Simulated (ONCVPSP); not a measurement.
# Fr (Z = 87): excitation energies, all-electron against ONCV

Fr (Z = 87), optimised norm-conserving Vanderbilt (ONCV), made with ONCVPSP 4.0.1 (LDA (Perdew-Zunger), scalar-relativistic). Core [Xe] 4f14 5d10, reference 6s2 6p6 7p1. Waves: 6s: rc 2.80 bohr, ncon 5, nbas 8, qcut 4.4 1/bohr, 1 projector; 6p+7p: rc 3.40 bohr, ncon 4, nbas 7, qcut 5 1/bohr, 2 projectors; d scattering state at 0.26 Ha: rc 3.25 bohr, ncon 4, nbas 7, qcut 3 1/bohr, 3 projectors, debl 2.6 Ha. Local part: polynomial inside 2.70 bohr (lpopt 2, dvloc0 -1 Ha). Core correction: Teter function, fcfact 4, rcfact 1.5.

In the d channel the program set the typed energies aside and used 0.050, 2.650, 5.250 Ha.

Energies are relative to the spin-unpolarised reference configuration 6s2 6p6 7p1; without spin polarisation the order of configurations can differ from experiment.

```csv
valence configuration,charge,ΔE all-electron (eV),error AE − PS (meV)
6s2 6p6 7s1 7p0,0,-1.731,+123
6s2 6p6 7p0,+1,2.462,-0.5
6s2 6p6 7s0.5 7p0,+0.5,-0.104,+81
6s2 6p6 6d0.5 7s0.5 7p0,0,-0.730,+63
```

Timing: the ONCVPSP run behind this needed 5.1 s of wall time on one thread (processor not recorded).
